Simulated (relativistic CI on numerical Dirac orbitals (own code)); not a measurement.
# Electric-dipole transitions in Rg88+

Calculated at this level of theory: Dirac-Coulomb-Breit CI, separate exchange-only KLI orbitals for each configuration, model QED, unscaled Slater integrals (own radial code, finite nucleus).

Configuration list (outside the closed core [Ne]): 3s2 3p6 3d5, 3s2 3p5 3d6, 3s2 3p4 3d7, 3s 3p6 3d6, 3p6 3d7, 3s 3p5 3d7, 3s2 3p6 3d4 4s, 3s2 3p6 3d4 4p, 3s2 3p4 3d6 4s, 3s2 3p6 3d4 4d, 3s2 3p5 3d5 4s, 3s2 3p6 3d4 4f, 3s2 3p4 3d6 4p, 3s2 3p6 3d3 4s2, 3s2 3p5 3d5 4p, 3s2 3p6 3d3 4s 4p, 3s 3p5 3d6 4s, 3s2 3p6 3d3 4s 4d, 3s2 3p6 3d4 5s, 3s2 3p6 3d3 4p2, 3s2 3p5 3d4 4s2, 3s 3p6 3d5 4s, 3s2 3p6 3d4 5d, 3s2 3p6 3d4 5g, 3s2 3p6 3d3 4d2, 3p6 3d5 4s2. Levels of other configurations are missing.

| λ vac (nm) | Lower | Upper | A (s⁻¹) | E lower (eV) | E upper (eV) |
| --- | --- | --- | --- | --- | --- |
| 0.37383 | 3s2 3p6 3d5 4G_11/2 [12] | 3s2 3p5 3d6 2G°_9/2 [284] | 8.68e+13 | 938.00 | 4254.61 |
| 0.37520 | 3s2 3p6 3d5 2I_13/2 [15] | 3s2 3p5 3d6 2H°_11/2 [282] | 1.61e+14 | 943.11 | 4247.58 |
| 0.37649 | 3s2 3p5 3d6 4I°_15/2 [48] | 3s2 3p4 3d7 4H_13/2 [349] | 2.14e+14 | 1484.80 | 4777.97 |
| 0.37700 | 3s2 3p6 3d5 4P_5/2 [2] | 3s2 3p5 3d6 4D°_7/2 [258] | 5.93e+13 | 456.01 | 3744.69 |
| 0.37711 | 3s2 3p6 3d5 2H_11/2 [3] | 3s2 3p5 3d6 2G°_9/2 [259] | 1.45e+14 | 470.43 | 3758.20 |
| 0.37717 | 3s2 3p6 3d5 2H_11/2 [38] | 3s2 3p5 3d6 2H°_11/2 [331] | 1.58e+14 | 1430.85 | 4718.04 |
| 0.37861 | 3s2 3p6 3d5 2G_9/2 [6] | 3s2 3p5 3d6 2G°_9/2 [259] | 6.57e+13 | 483.46 | 3758.20 |
| 0.37882 | 3s2 3p6 3d5 2G_7/2 [8] | 3s2 3p5 3d6 2D°_5/2 [261] | 1.29e+14 | 498.79 | 3771.69 |
| 0.37886 | 3s2 3p6 3d5 4G_7/2 [4] | 3s2 3p5 3d6 4D°_7/2 [258] | 6.64e+13 | 472.12 | 3744.69 |
| 0.38169 | 3s2 3p6 3d5 2I_13/2 [15] | 3s2 3p5 3d6 2I°_13/2 [270] | 8.32e+13 | 943.11 | 4191.38 |
| 0.39382 | 3s2 3p5 3d6 4G°_11/2 [26] | 3s 3p6 3d6 4F_9/2 [263] | 1.60e+14 | 1004.54 | 4152.76 |
| 1.1178 | 3s2 3p6 3d5 2H_11/2 [3] | 3s2 3p5 3d6 2G°_9/2 [81] | 8.30e+12 | 470.43 | 1579.62 |
| 1.1193 | 3s2 3p6 3d5 4G_7/2 [4] | 3s2 3p5 3d6 2D°_5/2 [82] | 9.87e+12 | 472.12 | 1579.81 |
| 1.1209 | 3s2 3p6 3d5 2G_9/2 [6] | 3s2 3p5 3d6 2F°_7/2 [83] | 1.15e+13 | 483.46 | 1589.59 |
| 1.1213 | 3s2 3p6 3d5 4G_11/2 [12] | 3s2 3p5 3d6 2H°_9/2 [121] | 8.49e+12 | 938.00 | 2043.76 |
| 1.1247 | 3s2 3p6 3d5 2I_13/2 [15] | 3s2 3p5 3d6 2H°_11/2 [123] | 1.15e+13 | 943.11 | 2045.47 |
| 1.1258 | 3s2 3p6 3d5 2D_5/2 [1] | 3s2 3p5 3d6 2P°_3/2 [36] | 1.07e+13 | 0.00 | 1101.34 |
| 1.1277 | 3s2 3p6 3d5 2D_5/2 [1] | 3s2 3p5 3d6 2D°_5/2 [35] | 1.27e+13 | 0.00 | 1099.47 |
| 1.1424 | 3s2 3p6 3d5 2H_11/2 [3] | 3s2 3p5 3d6 2H°_11/2 [72] | 9.63e+12 | 470.43 | 1555.71 |
| 1.1537 | 3s2 3p6 3d5 2G_9/2 [6] | 3s2 3p5 3d6 2G°_9/2 [73] | 5.43e+12 | 483.46 | 1558.11 |

Terms are leading LS components. Brackets give the number of a level in order of energy, since labels repeat. The list gives strong lines, with weight on those to low levels, without lines whose two gauges differ by over a factor of 2.5, among the lowest 400 of 9887 levels, so that lines to higher ones, which can be the strongest, are missing. Levels whose partners in the same complex of configurations lie outside the list can be far off, and so can their lines. Rates are taken at the computed energies, electric ones in the length gauge.

At this charge energies of transitions that change n are usually good to better than 1 %, and those within a shell (Δn = 0) to a few per cent.

LS names give the leading component of a level, which can be under half, so a name can repeat, a term be missing and a line seem to break the LS rules.

Time and hardware: the calculation behind this needed 16 s (wall time) on one thread (processor not recorded).
